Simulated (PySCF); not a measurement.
SMILES C=C[CH2][Al]([CH3])[F] (C4H8AlF) (CAM-B3LYP/def2-SVP optimised geometry):

```
14

Al    -0.148    -0.512     0.000
C     -1.277     1.085     0.000
C     -1.451     0.873     1.467
C     -0.497     1.041     2.402
H     -2.221     1.076    -0.555
H     -0.692     1.986    -0.237
H     -2.390     0.403     1.783
H      0.464     1.511     2.168
H     -0.673     0.765     3.443
F     -0.937    -1.986     0.016
C      1.790    -0.512     0.000
H      2.190    -1.211     0.751
H      2.221     0.482     0.192
H      2.164    -0.850    -0.981
```

Level of theory: CAM-B3LYP/def2-TZVP (PySCF 2.14.0).

Question: What are the frontier orbital energies and the dipole moment?

Answer: HOMO-2 -11.33 eV, HOMO-1 -9.88 eV, HOMO -8.22 eV, LUMO 0.48 eV, LUMO+1 1.25 eV; dipole moment 1.92 D.

On the same geometry PBE/def2-TZVP in PySCF gives HOMO-2 -8.41 eV, HOMO-1 -7.19 eV, HOMO -5.86 eV, LUMO -1.45 eV, LUMO+1 -0.48 eV; dipole moment 1.88 D.

Meta-Löwdin charges at CAM-B3LYP/def2-TZVP: Al1 1.07, C2 -0.52, C3 -0.07, C4 -0.29, H5 0.13, H6 0.13, H7 0.13, H8 0.12, H9 0.13, F10 -0.55, C11 -0.66, H12 0.13, H13 0.12, H14 0.13.
